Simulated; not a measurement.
Energy difference R1 → P1 + P2, each structure at its B3LYP-D3(BJ)/def2-TZVP stationary point, reached from a drawn start (curvature not checked).
R1: F4MoO (SMILES [O]=[Mo]([F])([F])([F])[F]), charge 0, multiplicity 1.
P1, F3MoO (SMILES [O]=[Mo]([F])([F])[F]) (charge 0, multiplicity 2):
| atom | x (Å) | y (Å) | z (Å) |
|---|---|---|---|
| Mo | 0.0182 | 0.1637 | 0.0172 |
| O | 1.0614 | 0.9353 | 1.0555 |
| F | 0.9874 | -1.1065 | -0.9435 |
| F | -1.1131 | 1.0994 | -1.1235 |
| F | -0.9539 | -1.0918 | 0.9942 |
P2: F atom, charge 0, multiplicity 2.

P less R. No zero-point or thermal terms; singlets are restricted closed shells; open shells are unrestricted; no spin–orbit coupling. The spin states of the d-block species are the ones drawn and need not be the lowest.

Correlated levels freeze the cores.

Run with an electronic-structure code. No computed number here is a measurement. Elements past Kr take the def2 small-core potentials, without spin–orbit coupling.

One of these levels gives 86.08 kcal/mol for the reaction energy. Which one is it?
A. CCSD/def2-SVP
B. PBE0/def2-TZVPP
C. revPBE/def2-TZVPP
D. HF/def2-QZVPP

A, CCSD/def2-SVP. The others give 39.59 (HF/def2-QZVPP), 111.32 (revPBE/def2-TZVPP), 102.90 (PBE0/def2-TZVPP)
